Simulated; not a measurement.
A further run on tetracene (C₁₈H₁₂).

```yaml
crystal:
  periodic: [false, false, false]
  atoms:
    - {symbol: C, position_ang: [-4.869391, 0.948230, -0.218231]}
    - {symbol: C, position_ang: [-4.941696, -0.477409, -0.097258]}
    - {symbol: C, position_ang: [-3.790301, -1.230072, -0.000336]}
    - {symbol: C, position_ang: [-2.496409, -0.607947, -0.017957]}
    - {symbol: C, position_ang: [-1.309041, -1.347514, 0.079191]}
    - {symbol: C, position_ang: [-0.036848, -0.726766, 0.061291]}
    - {symbol: C, position_ang: [1.166341, -1.466266, 0.159236]}
    - {symbol: C, position_ang: [2.422776, -0.843954, 0.140926]}
    - {symbol: C, position_ang: [3.647404, -1.586913, 0.239969]}
    - {symbol: C, position_ang: [4.869358, -0.948163, 0.219331]}
    - {symbol: C, position_ang: [4.941683, 0.477440, 0.097936]}
    - {symbol: C, position_ang: [3.790326, 1.230041, 0.000104]}
    - {symbol: C, position_ang: [2.496431, 0.607904, 0.017318]}
    - {symbol: C, position_ang: [1.309082, 1.347455, -0.080252]}
    - {symbol: C, position_ang: [0.036882, 0.726715, -0.062334]}
    - {symbol: C, position_ang: [-1.166325, 1.466233, -0.159976]}
    - {symbol: C, position_ang: [-2.422767, 0.843936, -0.141279]}
    - {symbol: C, position_ang: [-3.647433, 1.586952, -0.239442]}
    - {symbol: H, position_ang: [-5.799072, 1.532439, -0.294380]}
    - {symbol: H, position_ang: [-5.925967, -0.969738, -0.082111]}
    - {symbol: H, position_ang: [-3.843359, -2.326134, 0.092751]}
    - {symbol: H, position_ang: [-1.364876, -2.443951, 0.172390]}
    - {symbol: H, position_ang: [1.110950, -2.562714, 0.252566]}
    - {symbol: H, position_ang: [3.589265, -2.682698, 0.333275]}
    - {symbol: H, position_ang: [5.799001, -1.532320, 0.296341]}
    - {symbol: H, position_ang: [5.925951, 0.969789, 0.083254]}
    - {symbol: H, position_ang: [3.843423, 2.326076, -0.093284]}
    - {symbol: H, position_ang: [1.364936, 2.443887, -0.173544]}
    - {symbol: H, position_ang: [-1.110959, 2.562697, -0.253160]}
    - {symbol: H, position_ang: [-3.589335, 2.682776, -0.332337]}
basis:
  gaussian: {orbitals: cc-pVDZ, nuclear_model: gaussian, point_charges: [{charge: 1.00, position_ang: [9.255, 0.346, -0.812]}]}
hamiltonian: {xc: {name: B2GP-PLYP}}
scf: {omitted_lower_state_checks: [starts]}
```

```sh
$ dft run in.yaml --threads 8 --pin off --events-out ev --progress --plain --max-ram 19148MiB
```

Output, abridged:

```
Functional definition: B2GP-PLYP
2898 factors; integrals over basis functions are off by at most 1.1e-3 eV
mean field evaluation 1: about -18803.1096 eV, gradient 5.0e1 eV
mean field evaluation 2: about -18803.7868 eV, gradient 5.0e1 eV
mean field evaluation 4: about -18811.0930 eV, gradient 7.3e0 eV
mean field evaluation 8: about -18811.2451 eV, gradient 6.6e-1 eV
mean field evaluation 16: about -18811.2466 eV, gradient 4.8e-4 eV
mean field -18811.24662811 eV, -691.3005628622 hartree, gradient 7.5e-6 eV, S^2 0.000000; 0 other end points of the search recorded, 0 dependent functions left out; unrestricted orbitals would lower it
18 core orbitals not correlated: weight in the atoms' cores, before any rotation towards them, 1.000 or more for the frozen orbitals, at most 0.000 for the correlated occupied ones
reference -18811.24681389 eV, -691.3005696894 hartree; 42, 42 occupied and 252, 252 virtual orbitals, 2898 factors
second order -74.32907985 eV of doubles, -0.00000000 eV of singles
Total energy: -18838.00528264 eV, -692.2839252783 hartree
Checks for a lower state left out: starts
```

Run time 13 s (8 threads of Intel Xeon Platinum 8259CL on a shared host), peak host memory 1.6 GiB.

Correlated methods freeze 18 core orbitals. The restricted singlet is unstable: a solution with broken spin symmetry lies lower.
